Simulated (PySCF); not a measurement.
Checking a proposed structure

A compound C₆H₄F₂ gives the data below (simulated from a calculation) and was assigned the structure `Fc1ccc(F)cc1`.

13C{1H} NMR (computed): δ 161.0 (C, m, 2C), 130.2 (CH, m, 2C), 123.8 (CH, m, 2C).

1H NMR (300 MHz, computed): δ 7.36 (m, 2H), 7.29 (m, 2H).

- shieldings: GIAO B97-2/pcSseg-2
- geometry from PBE0-D3(BJ)/def2-TZVP
- couplings computed with B3LYP/pcJ-2 (spin–dipole term only in couplings to heteroatoms)
- program: PySCF 2.14.0 with density-fitted response routines
- a single conformation, gas phase, averaged over atoms made equivalent by symmetry, fast rotation or ring inversion, relativity neglected

Chemical shifts δ = σref − σ; TMS for 1H and 13C, all at this level.

Problem. Compare with the shifts computed for the proposed structure, pairing carbons in order of shift.

Solution. Atom-mapped SMILES (the numbers label the heavy atoms): `[F:1][c:2]1[cH:3][cH:4][c:5]([F:6])[cH:7][cH:8]1` (H(Xn): hydrogen on atom n).

```tsv
atom	computed for proposal	given list	difference
C2	168.6	161.0	+7.6
C5	168.6	161.0	+7.6
C3	122.7	130.2	-7.5
C4	122.7	130.2	-7.5
C7	122.7	123.8	-1.1
C8	122.7	123.8	-1.1
```

The rms difference is 6.2 ppm and the largest +7.6 ppm at C2 (aromatic carbon bearing fluorine). The proposal also would give 2 carbon signals, not 3. The proposal doesn't fit.

Problem. Which isomer fits?

Solution. `Fc1ccccc1F`.

1. Carbon types of the structure: 2 × C, 4 × CH, which accounts for all hydrogens.
2. δC 161.0: aromatic carbon bearing fluorine; an ipso carbon deshielded by its heteroatom.
3. δC 130.2, 123.8: aromatic CH.
4. δH 7.36, 7.29: hydrogen on an aromatic CH; ring-current deshielding.

Other isomers checked: Fc1cccc(F)c1 (rms 12.1 ppm).

The data come from this structure; uniqueness wasn't tested.

C–F couplings over four or more bonds (about 3 Hz to the para carbon of a fluoroarene) are left out. Common functionals overestimate the size of one-bond C–F couplings by tens of Hz; these are unscaled. Splittings below 1 Hz are ignored in the labels, and close J values are merged. Couplings among chemically equivalent protons are left out too, so labels in AA′BB′ or AA′XX′ sets are apparent multiplicities. Shifts are as computed. Against solution values, carbons near 30 ppm lie about +3 ppm off and those near 130 ppm about +7 ppm. Of 1211 compounds with measured shifts, 218 miss one by over three times the rms of a fit or turn the order of signals round; such compounds aren't used in these exercises.

Wall times with 12 atoms in the input: B97-2/pcSseg-2 NMR shielding (3 runs), 45 to 47 s each; B3LYP/pcJ-2 indirect spin-spin coupling, 2.3 min. They ran on 2 threads of various AMD EPYC and Intel Xeon processors. The times give a sense of scale, and aren't a controlled comparison. The hosts were shared with other jobs, which can slow a run.
